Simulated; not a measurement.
N2+, 5 electrons, occupied as [He] 2s2 2p1 (the NIST ground configuration).

Calculated with a radial shooting solver on a logarithmic mesh with Libxc functionals: non-relativistic Kohn-Sham, PBE, spin-polarised, spherical densities, point nucleus; open shells are filled with parallel spins first.

Energy parts (eV):
total: -1439.000
kinetic: 1435.910
electron-nucleus: -3218.183
Hartree: 499.272
exchange-correlation: -156.000

Orbitals (lengths in bohr, moments of r in powers of bohr; <r^-3> diverges for s and p1/2; r(max) is where P^2 peaks; r(90%) holds 90 % of the orbital's charge):
orbital  occ.  eigenvalue (eV)  <r^-3>    <r^2>  r(max)  r(90%)
1s up       1        -423.8583       -  0.07139  0.1485   0.412
1s down     1        -423.0327       -  0.07112  0.1483   0.411
2s up       1         -50.1279       -    1.606  0.9537    1.82
2s down     1         -47.7867       -    1.653  0.9605    1.85
2p up       1         -38.5328   4.763    1.573  0.8567    1.86
2p down     0         -36.1833   4.638    1.646  0.8671    1.91

The highest occupied level is 2p up at -38.533 eV. Summed over all electrons, <r^2> = 4.974 bohr^2, which gives a Langevin (diamagnetic) susceptibility term of -3.94 x 10^-6 cm^3/mol. The spin density at the nucleus is -0.0305 e/bohr^3 (1s -0.2328, 2s 0.2023), a Fermi contact field of -1.6 T. For comparison, the ionisation energy in NIST's Atomic Spectra Database is 47.445 eV (semi-empirical). In exact Kohn-Sham theory the highest level is minus the ionisation energy, but local and semilocal functionals leave it too shallow, through self-interaction and a potential that decays too fast; potentials with the right tail come closer.

The run behind this took 0.08 s of wall time on one thread (processor not recorded).
